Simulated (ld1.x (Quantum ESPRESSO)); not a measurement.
Debugging a pseudopotential input (Yb (Z = 70), ld1.x (Quantum ESPRESSO) 7.5)

Command:

```bash
ld1.x < Yb.in > Yb.out
```

Input:

```
&input
   title='Yb', zed=70., rel=1, dft='PBESOL', iswitch=3, dx=0.002,
   config='[Xe] 4f14 5d0 6s0 6p0',
   nld=4, rlderiv=3.55, eminld=-3.0, emaxld=5.0, deld=0.02
 /
 &inputp
   pseudotype=3, tm=.true., lloc=-2, rcloc=2.60,
   nlcc=.false.,
   which_augfun='PSQ', rmatch_augfun_nc=.true.,
   file_pseudopw='Yb.UPF', file_wfcaegen='ae.wfc', file_wfcncgen='nc.wfc', file_beta='beta', file_chi='chi', file_wfcusgen='us.wfc'
 /
8
6S  1  0   0.00   0.00  2.15  2.70  0.0
6S  1  0   0.00   0.35  2.15  2.70  0.0
6P  2  1   0.00   0.00  3.00  3.25  0.0
6P  2  1   0.00   1.85  3.00  3.25  0.0
5D  3  2   0.00   0.00  2.50  2.85  0.0
5D  3  2   0.00   2.20  2.50  2.85  0.0
4F  4  3  14.00   0.00  0.55  0.65  0.0
4F  4  3   0.00   2.35  0.55  0.65  0.0
 &test
   configts(1)='4f14 5d0 6s0 6p0'
 /
```

Output:

```
Program LD1 v.7.5

 %%%%%%%%%%%%%%%%%%%%%%%%%%%%%%%%%%%%%%%%%%%%%%%%%%%%%%%%%%%%%%%%%%%%%%%%%%%%%%
     Error in routine do_mesh (1):
     ndmx is too small
 %%%%%%%%%%%%%%%%%%%%%%%%%%%%%%%%%%%%%%%%%%%%%%%%%%%%%%%%%%%%%%%%%%%%%%%%%%%%%%

     stopping ...
```

Q: This input was made by a single change from one that runs to its end. What was changed?

A: The change: mesh step dx=0.002. The program refuses the input: "do_mesh: ndmx is too small".
